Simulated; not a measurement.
Values are calculated unless marked as measured or tabulated.
No II, configuration [Rn] 5f14 7s1 (the NIST ground configuration). Code: a radial shooting solver on a logarithmic mesh with Libxc functionals. Model: Dirac Kohn-Sham, SOGGA, spin-unpolarised, spherical densities, finite nucleus; Fermi nuclear charge, rms radius 5.9 fm (estimated from 0.836 A^(1/3) + 0.57 fm).

X-ray form factor f0, the Fourier transform of the density (f0(0) = 101):

| sin(theta)/lambda (1/angstrom) | f0 (electrons) |
|---|---|
| 0.05 | 99.840 |
| 0.1 | 96.756 |
| 0.15 | 92.520 |
| 0.2 | 87.742 |
| 0.25 | 82.805 |
| 0.3 | 77.965 |
| 0.4 | 69.163 |
| 0.5 | 61.837 |
| 0.6 | 55.847 |
| 0.8 | 46.744 |
| 1 | 40.132 |
| 1.25 | 33.885 |
| 1.5 | 28.869 |
| 2 | 21.145 |

Run time: the calculation behind this took 0.2 s of wall time on one thread (processor not recorded).
